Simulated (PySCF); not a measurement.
# Name the molecule from its bond curve

A diatomic of charge 0 contains Ac. Its doublet curve at PBE0 in a double-zeta basis (spin-free X2C with a Gaussian nucleus, PySCF), in eV from the separated fragments:

(R (Å), E (eV)): (2.622, -0.289), (2.744, -0.484), (2.866, -0.587), (2.958, -0.621), (3.049, -0.629), (3.140, -0.617), (3.262, -0.582), (3.415, -0.521), (3.598, -0.439), (3.842, -0.336)

The fit gives ωe = 275 cm⁻¹ and the rotational constant Bₑ = 0.2113 cm⁻¹.

Problem. Which atom is the partner?

Solution. The minimum lies at 3.034 Å, so the reduced mass is 16.8576 u Å² cm⁻¹/(Bₑ·Re²) = 8.667 u. With Ac at 227.03 u the partner weighs about 9.0 u: Be. The molecule is AcBe.

These are scalar-relativistic numbers at best; spin–orbit coupling would shift them, the dissociation energy most. The state is the lowest single determinant that the PBE0 search found; with open d or f shells the true ground state can be another one.
